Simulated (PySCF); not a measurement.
# Where the electron goes

Compound: C₄H₁₀OP₂.
Z-matrix (Å and degrees, GFN2-xTB geometry), rows numbered from 1:
```
O 
P   1  1.4663
P   2  2.1735  1  111.08
C   2  1.8310  1  114.24  3   122.35
C   4  1.5352  2  110.07  1   -76.48
C   5  1.5350  4   89.08  2  -105.09
C   4  1.5310  2  113.67  1  -175.72
H   2  1.4074  1  113.23  3  -121.71
H   3  1.3922  2   89.10  1   -56.85
H   3  1.3910  2   94.50  1  -149.63
H   4  1.0924  2  107.88  1    51.98
H   5  1.0878  4  113.72  2   139.21
H   5  1.0926  4  114.60  2    13.14
H   6  1.0879  5  115.62  4  -128.79
H   6  1.0913  5  112.85  4   104.85
H   7  1.0912  4  115.36  2   -16.88
H   7  1.0886  4  113.15  2  -142.98
```

Computed with PySCF 2.14.0, density-fitted response routines, TDDFT wB97X-D/def2-SVPD, vertical, gas phase, core orbitals frozen in the response.

Frontier orbitals with the atoms that hold most of them (Löwdin shares over 4%, at most four atoms; ? is withheld):

| orbital | ε (eV) | atoms |
| --- | --- | --- |
| HOMO-3 | -11.14 | C6 20%, C4 18%, C7 14%, C5 14% |
| HOMO-2 | -10.48 | P3 44%, O1 24%, P2 9%, H10 7% |
| HOMO-1 | -9.65 | ? |
| HOMO | -9.32 | ? |
| LUMO | ? | P3 40%, P2 21%, H8 10%, H10 9% |
| LUMO+1 | 1.96 | P3 23%, H9 13%, C7 10%, C6 8% |
| LUMO+2 | 2.17 | P3 35%, H10 21%, P2 8%, O1 7% |

Q: Which atoms hold the HOMO, and with what shares?

A: O1 (bonded to P) 45%; P3 (bonded to P and 2 H) 24%; P2 (bonded to C, O, P and H) 14%; C4 (bonded to 2 C, P and H) 6%. By element: oxygen 45%, phosphorus 39%, carbon 6% or more.

Q: Give the leading atoms of the HOMO-1.

A: O1 (bonded to P) 45%; P2 (bonded to C, O, P and H) 17%; H8 (bonded to P) 10%; C4 (bonded to 2 C, P and H) 9%.

Q: What is the LUMO energy, and the HOMO–LUMO gap?

A: ε(LUMO) = 1.53 eV; the gap is 10.85 eV (0.3986 hartree).

Q: The HOMO–LUMO gap is 10.85 eV. Where does the response calculation put the lowest singlet, and from which orbitals?

A: S1 is at 6.37 eV (f = 0.028), 4.48 eV below the gap, made of HOMO→LUMO (58%), HOMO→LUMO+1 (27%). Without the coupling terms of the response equations the lowest excitation would equal the gap.

Q: Give energy, strength and leading configuration of S2 and S6, and follow the Löwdin shares of the leading atoms from the occupied to the empty orbital.

A: 
- S2 (6.74 eV, f 0.033), HOMO-1→LUMO (78%): O1 45% → at most 10%, P2 17% → 21%, P3 at most 10% → 40%
- S6 (7.35 eV, f 0.022), HOMO-2→LUMO (76%): P3 44% → 40%, O1 24% → at most 10%, P2 9% → 21%

Löwdin shares depend on the basis, the more so with diffuse functions.

One conformer stands for the species.

Cost: the TDDFT wB97X-D/def2-SVPD run behind this (17 atoms in its input) needed 47 s of wall time on one thread of Arm Neoverse V2, with a peak memory of 1 GiB. The host was shared, so the time is rough.
